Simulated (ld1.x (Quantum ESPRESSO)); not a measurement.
## fermium: one change to a TM potential, before and after

ld1.x (Quantum ESPRESSO) 7.5 input, shortened:

```
&input
   title='Fm', zed=100., rel=2, dft='REVPBE', iswitch=3,
   config='[Rn] 5f12 6d0 7s2 7p0', rel_dist='average'
 /
 &inputp
   pseudotype=2, tm=.true., lloc=-1, rcloc=3.20,
   nlcc=.true.
 /
4
7S  1  0   2.00   0.00  3.35  3.35  0.0
7P  2  1   0.00   0.00  3.30  3.30  0.0
6D  3  2   0.00   0.00  3.50  3.50  0.0
5F  4  3  12.00   0.00  1.15  1.15  0.0
 &test
   configts(1)='5f12 6d0 7s2 7p0'
 /
```

Open shells are filled in proportion to 2j + 1 (rel_dist='average').

All-electron outer shells of the reference configuration (revPBE, scalar-relativistic, ld1.x):

```json
{"shell": "6s", "level (eV)": "-60.04", "outermost node (bohr)": "0.66", "outermost maximum (bohr)": "1.14"}
{"shell": "6p", "level (eV)": "-24.87", "outermost node (bohr)": "0.76", "outermost maximum (bohr)": "1.39"}
{"shell": "5f", "level (eV)": "-4.94", "outermost node (bohr)": "0.37", "outermost maximum (bohr)": "0.82"}
{"shell": "7s", "level (eV)": "-3.97", "outermost node (bohr)": "1.50", "outermost maximum (bohr)": "3.22"}
{"shell": "7p", "level (eV)": "-0.83", "outermost node (bohr)": "2.00", "outermost maximum (bohr)": "5.12"}
{"shell": "6d", "level (eV)": "-0.45", "outermost node (bohr)": "0.91", "outermost maximum (bohr)": "2.45"}
```

Change: wave 7s (bound): rc 3.35 bohr becomes 7s (bound): rc 4.02 bohr.

Cutoffs: the cutoffs (Ry, on a coarse ladder) from which the occupation-weighted sum of valence levels, in a spherical-Bessel basis at the reference potential, stays within 10 and 1 mRy of its value at 400 Ry; they do not see the model core or the augmentation charge, which bear on the density cutoff. Errors are all-electron minus pseudo energies relative to the spin-unpolarised reference configuration.

**Question.** What does the change do?

**Answer.** The potential gets neither clearly harder nor softer (180 Ry and 260 Ry → 180 Ry and 260 Ry); of the 5 tests that both files solve, the error grows in 1 and shrinks in 2 by more than 15 % and 0.3 meV (median size 553.0 → 460.6 meV); neither file shows a bound ghost at the reference potential, the only one tested.

```tsv
quantity	base	changed
cutoff, loose	180 Ry	180 Ry
cutoff, tight	260 Ry	260 Ry
bound ghosts	none	none
tests counted (converged, no solver errors)	6 of 7	6 of 7
error for 5f12 6d0 7s1 7p0, meV [ΔE 6.65 eV]	-9.8	-9.1
error for 5f11 6d0 7s0 7p0, meV [ΔE 45.91 eV]	-1247	-1474
error for 5f12 6d1 7s0 7p0, meV [ΔE 9.99 eV]	-19	-13
error for 5f13 6d0 7s0 7p0, meV [ΔE 6.44 eV]	-553	-461
error for 5f10 6d0 7s0 7p0, meV [ΔE 88.51 eV]	-4865	-5313
```

Base: Tests not counted: 5f12 6d0 7s0 7p0 (solver errors, printed error -91 meV). These tests converged, but a pseudo level misses the all-electron one widely, so the file describes the atom poorly there or has found another state: 5f10 6d0 7s0 7p0: 5f by 5.1 eV (a node warning on the way). Changed file: Tests not counted: 5f12 6d0 7s0 7p2 (solver errors, printed error -44 meV). These tests converged, but a pseudo level misses the all-electron one widely, so the file describes the atom poorly there or has found another state: 5f11 6d0 7s0 7p0: 5f by 2.5 eV (a node warning on the way); 5f10 6d0 7s0 7p0: 5f by 5.3 eV (a node warning on the way).

Run times: of two timed runs behind this, the shorter needed 3.8 s of wall time and the longer 3.9 s, on one thread (processor not recorded).
